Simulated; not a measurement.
Q: All-electron atom: Cm5+ in [Xe] 4f14 5d10 5f5 6p6 7s2 (not the ground configuration). All-electron calculation, Dirac Kohn-Sham, PBE, spin-unpolarised, spherical densities, finite nucleus; open shells are shared between the two j in proportion to 2j + 1; Fermi nuclear charge, rms radius 5.8153 fm. Program: a radial shooting solver on a logarithmic mesh with Libxc functionals. Some entries of the table are withheld. Estimate them.

| orbital | occ. | eigenvalue (eV) | <r^2> (bohr^2) | <1/r> (bohr^-1) |
|---|---|---|---|---|
| 1s1/2 | 2 | -128436.3 | 0.0002319 | 132.4 |
| 2s1/2 | 2 | -24446.92 | 0.003390 | 33.81 |
| 2p1/2 | 2 | -23641.24 | 0.002309 | 33.83 |
| 2p3/2 | 4 | -18902.26 | 0.003469 | 23.94 |
| 3s1/2 | 2 | -6313.818 | 0.02196 | 12.25 |
| 3p1/2 | 2 | (1) | 0.01961 | 12.17 |
| 3p3/2 | 4 | (2) | 0.02568 | 9.547 |
| 3d3/2 | 4 | -4240.276 | (3) | 9.451 |
| 3d5/2 | 6 | -4021.800 | (4) | 8.946 |
| 4s1/2 | 2 | -1705.857 | 0.1009 | 5.256 |
| 4p1/2 | 2 | -1533.578 | 0.09996 | 5.150 |
| 4p3/2 | 4 | -1239.462 | 0.1264 | 4.252 |
| 4d3/2 | 4 | -964.9493 | 0.1244 | 4.076 |
| 4d5/2 | 6 | -911.6374 | 0.1326 | 3.899 |
| 4f5/2 | 6 | -550.2780 | 0.1231 | 3.648 |
| 4f7/2 | 8 | -535.8768 | 0.1270 | 3.582 |
| 5s1/2 | 2 | -444.9058 | 0.4204 | 2.367 |
| 5p1/2 | 2 | -375.4655 | 0.4510 | 2.258 |
| 5p3/2 | 4 | -301.7901 | 0.5680 | 1.923 |
| 5d3/2 | 4 | -199.1170 | (5) | (6) |
| 5d5/2 | 6 | -187.9262 | (7) | (8) |
| 6s1/2 | 0 | (9) | 1.826 | 1.054 |
| 6p1/2 | 2 | -97.9631 | 2.147 | 0.9635 |
| 6p3/2 | 4 | -82.7298 | 2.718 | 0.8342 |
| 5f5/2 | 2.14286 | -75.2789 | 1.307 | 1.225 |
| 5f7/2 | 2.85714 | -73.5285 | 1.353 | 1.202 |
| 6d3/2 | 0 | -53.7521 | 4.124 | 0.6695 |
| 6d5/2 | 0 | -51.9464 | 4.376 | 0.6477 |
| 7s1/2 | 2 | -46.5344 | 7.380 | 0.5049 |
| 7p1/2 | 0 | -39.3338 | 8.972 | 0.4572 |
| 7p3/2 | 0 | -35.3815 | 10.80 | 0.4131 |
| 6f5/2 | 0 | -27.2155 | 10.37 | 0.4203 |
| 6f7/2 | 0 | -26.9893 | 10.58 | 0.4165 |

A: 
(1) 3p1/2 eigenvalue (eV): -5939.584
(2) 3p3/2 eigenvalue (eV): -4835.489
(3) 3d3/2 <r^2> (bohr^2): 0.01916
(4) 3d5/2 <r^2> (bohr^2): 0.02076
(5) 5d3/2 <r^2> (bohr^2): 0.6916
(6) 5d3/2 <1/r> (bohr^-1): 1.712
(7) 5d5/2 <r^2> (bohr^2): 0.7378
(8) 5d5/2 <1/r> (bohr^-1): 1.645
(9) 6s1/2 eigenvalue (eV): -120.5721

Cost: the run behind this took 0.21 s of wall time on one thread (processor not recorded).
